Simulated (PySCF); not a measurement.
C4H6F2, SMILES F[C@H]1CC[C@@H]1F. Atoms are numbered in the order given.

```xyz
12

F     -1.6497     0.1554    -1.0318
C     -0.6770    -0.3448    -0.2213
C     -0.7689    -0.0573     1.2793
C      0.7689     0.0573     1.2793
C      0.6770     0.3448    -0.2213
F      1.6497    -0.1554    -1.0318
H     -0.5519    -1.4217    -0.4290
H     -1.2434    -0.8093     1.9231
H     -1.2510     0.9178     1.4442
H      1.2510    -0.9178     1.4442
H      1.2434     0.8093     1.9231
H      0.5519     1.4217    -0.4290
```

The structure is a stationary point at PBE0-D3(BJ)/def2-SVP. The structure was generated by enumeration; whether it is a known compound was not checked.

Two levels are set side by side: PBE/pcSseg-1 (PySCF) and B3LYP/pcSseg-1 (PySCF). GIAO shifts against CFCl3 (¹⁹F), TMS (¹H), TMS (¹³C) at the same level; non-relativistic, no solvent, atoms listed together averaged. Differences are taken from unrounded values.

| quantity | PBE |
|---|---|
| δ(¹⁹F) of F1, F6 (ppm) | -209.5 |
| δ(¹³C) of C2, C5 (ppm) | 96.6 |
| δ(¹³C) of C3, C4 (ppm) | 22.6 |
| δ(¹H) of H7, H12 (ppm) | 4.95 |

### Question
These are the PBE values. What does B3LYP give? (An estimate is asked for; the answer gives what the named calculation found.)

### Answer

```tsv
quantity	B3LYP	PBE minus B3LYP
δ(¹⁹F) of F1, F6 (ppm)	-195.3	-14.2
δ(¹³C) of C2, C5 (ppm)	95.2	1.4
δ(¹³C) of C3, C4 (ppm)	22.7	-0.1
δ(¹H) of H7, H12 (ppm)	4.88	0.07
```

Rough cost on one machine, each run with all the roots and properties that it gave: B3LYP against PBE within a factor of 2.
